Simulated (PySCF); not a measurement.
# Finite-field polarisability of Si²⁺ (silicon, charge +2)

[Ne] 3s2, closed-shell 1S. Computed with PySCF 2.14 in x2c-QZVPPall with one added diffuse shell each of s, p, d, f type (10s7p5d3f1g, 86 functions), with the spin-free X2C one-electron Hamiltonian (Gaussian nucleus). Frozen: [Ne]. Energy changes in a uniform field (μhartree):

| axis | F (au) | HF | MP2 | CCSD | CCSD(T) |
| --- | --- | --- | --- | --- | --- |
| x | 0.004 | -99.835 | -97.262 | -95.906 | -95.906 |
| x | 0.008 | -399.355 | -389.065 | -383.645 | -383.645 |

**Question.** Derive α along x at CCSD(T) from the two fields.

**Answer.** With ΔE = −αF²/2 − γF⁴/24, α = −(16 ΔE(F) − ΔE(2F))/(6F²) = 11.99 bohr³.

**Question.** And the mean polarisability at each level?

**Answer.** HF 12.48, MP2 12.16, CCSD 11.99, CCSD(T) 11.99 bohr³.
